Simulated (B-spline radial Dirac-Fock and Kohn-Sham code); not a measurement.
**Binding energies of Ra¹⁸⁺**

System: Ra¹⁸⁺, configuration [Xe] 4f14 5d2; nuclear rms radius 5.7211 fm (A = 226).

These are calculated numbers from an atomic code on a B-spline grid; the model is Dirac-Fock energy differences between relaxed states, corrected for Breit and QED terms. Correlation and solid-state effects are left out. Energies are counted from the vacuum level.

All terms are in eV, carry their sign (relaxation lowers the binding energy) and add up to the binding energy; ⟨r⟩ is the mean radius of the orbital in the initial state.

| subshell | −ε (Koopmans) | relaxation | Breit | self-energy | vacuum polarisation | binding energy | ⟨r⟩ (bohr) |
| --- | --- | --- | --- | --- | --- | --- | --- |
| 1s | 105028.1 | -90.82 | -411.50 | -285.71 | 66.97 | 104307.0 | 0.015 |
| 2s | 19770.5 | -50.80 | -49.93 | -45.33 | 10.16 | 19634.6 | 0.060 |
| 2p1/2 | 19021.4 | -56.23 | -82.44 | -3.02 | 0.99 | 18880.7 | 0.049 |
| 2p3/2 | 15941.6 | -51.04 | -45.57 | -4.03 | -0.32 | 15840.6 | 0.059 |
| 3s | 5261.1 | -25.14 | -9.76 | -10.63 | 2.36 | 5217.9 | 0.157 |
| 3p1/2 | 4922.9 | -26.56 | -16.48 | -0.96 | 0.25 | 4879.1 | 0.148 |
| 3p3/2 | 4213.2 | -23.78 | -8.49 | -1.05 | -0.10 | 4179.8 | 0.165 |
| 3d3/2 | 3673.6 | -27.17 | -7.30 | 0.70 | -0.11 | 3639.7 | 0.143 |
| 3d5/2 | 3527.6 | -26.23 | -4.81 | 0.32 | -0.10 | 3496.7 | 0.148 |
| 4s | 1606.7 | -7.62 | -2.27 | -2.78 | 0.62 | 1594.6 | 0.343 |
| 4p1/2 | 1455.1 | -7.72 | -3.86 | -0.20 | 0.06 | 1443.4 | 0.342 |
| 4p3/2 | 1271.2 | -6.39 | -1.76 | -0.22 | -0.03 | 1262.8 | 0.376 |
| 4d3/2 | 1026.2 | -6.63 | -1.26 | 0.20 | -0.03 | 1018.4 | 0.375 |
| 4d5/2 | 991.6 | -6.23 | -0.67 | 0.11 | -0.03 | 984.7 | 0.385 |
| 4f5/2 | 671.2 | -6.78 | -0.07 | 0.17 | -0.02 | 664.5 | 0.378 |
| 4f7/2 | 662.6 | -6.57 | 0.19 | 0.14 | -0.02 | 656.4 | 0.383 |
| 5s | 608.8 | -0.98 | -0.59 | -0.72 | 0.16 | 606.7 | 0.707 |
| 5p1/2 | 544.8 | -0.96 | -0.93 | -0.04 | 0.01 | ? | 0.731 |
| 5p3/2 | 498.4 | -0.75 | -0.42 | -0.05 | -0.01 | 497.1 | 0.791 |
| 5d | 404.3 | -0.56 | -0.17 | 0.04 | -0.01 | 403.6 | 0.872 |

Q: Which binding energy belongs in the row of 5p1/2?

A: 542.9 eV, the sum of the terms in that row (to rounding).

For the deepest level, K (1s), the Breit terms make up -0.395 % of the binding energy, QED -0.210 % and orbital relaxation -0.087 %.

Spin-orbit splittings: 2p 3040.0 eV, 3p 699.3 eV, 3d 143.0 eV, 4p 180.6 eV, 4d 33.69 eV, 4f 8.14 eV, 5p 45.77 eV.

Going to the tabulated ground configuration of the next ion removes an electron from O4,5 (5d), computed at 403.6 eV. NIST lists 409 ± 3 eV as the ionisation energy of this species (theoretical), +5.41 eV from the computed value. Where a p, d or f shell is open in either ion the computed value averages over both j values and all terms, while the table refers to the lowest levels; that difference holds spin-orbit splitting (largest in heavy or highly charged ions), term energies where several electrons share open shells, and correlation, and it can reach 10 % or more.
